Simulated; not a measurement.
Two isomers of CH6AsBOSi: A = `O[SiH]1CB[AsH]1`, B = `BC1O[AsH][SiH2]1`.

Gas-phase electronic energies from the program, PBE0-D4/def2-TZVP geometries. CBS: MP2 limit from def2 TZ/QZ plus the TZ coupled-cluster correction, frozen cores. DFT in def2-TZVPP. For As outer-core shells are correlated without core-valence functions, which leaves a few kJ/mol of doubt a bond. Scalar relativity is left out up to krypton. Each species was taken in one conformer, which may not be the lowest.

A:

```xyz
11

O     1.6498   -0.4018    1.5683
Si    0.8378    0.0758    0.2184
C    -0.4778   -1.1808   -0.2644
B    -1.3275    0.0176   -0.7573
As   -0.9761    1.5615    0.5285
H     2.1103    0.2738    2.0692
H     1.7840    0.4619   -0.8581
H    -0.3053   -2.0520   -0.8913
H    -0.7675   -1.4943    0.7503
H    -1.8395    0.1323   -1.8294
H    -0.6882    2.6058   -0.5341
```

B:

Z-matrix (Å, degrees):
```
Si
B 1 2.501
As 1 2.382 2 97.4
C 1 1.985 2 36.9 3 49.9
H 1 1.486 2 82.3 3 -116.4
H 1 1.484 2 124.2 3 135.4
H 2 1.200 1 99.8 3 -165.8
H 2 1.196 1 108.9 3 66.6
O 3 1.827 1 77.0 2 26.1
H 3 1.538 1 89.1 2 -71.1
H 4 1.096 1 104.1 2 119.9
```

(1) Which isomer does CCSD(T)/CBS put lower? Give the gap. (An estimate is asked.)

(2) Give E(B) − E(A) in kJ/mol with ωB97M-V, PBE-D4, B2PLYP, r2SCAN-D4, PBE0-D4, CCSD/def2-TZVPP, CCSD(T)/def2-TZVPP. (An estimate is asked.)

Largest T1 diagnostic: 0.014.

Answers

(1) The program gave: A, by 265.2 kJ/mol.

(2) Computed: ωB97M-V 253.5, PBE-D4 239.0, B2PLYP 253.1, r2SCAN-D4 258.9, PBE0-D4 255.6, CCSD/def2-TZVPP 261.6, CCSD(T)/def2-TZVPP 258.1. None reverses the order clearly.

From PBE to PBE0 (25 % exact exchange), in def2-TZVPP and without D4, E(B) − E(A) moves by +16.4 kJ/mol.

Wall times of runs on species here (11 atoms): PBE-D4/def2-TZVPP single point (2 runs), 1.9 to 2.9 s each; PBE0-D4/def2-TZVPP single point (2 runs), 2.5 to 3.7 s each; r2SCAN-D4/def2-TZVPP single point (2 runs), 3.2 to 6 s each; wB97M-V/def2-TZVPP single point (2 runs), 9 to 14 s each; PBE0-D4/def2-TZVP relaxation (2 runs), 29 to 40 s each; CCSD(T)/def2-TZVPP single point (2 runs), 2.1 to 4.1 min each. They ran on 4 threads of Arm Neoverse V2 or Intel Xeon Platinum 8581C. The hosts were shared, and the program was a development build.
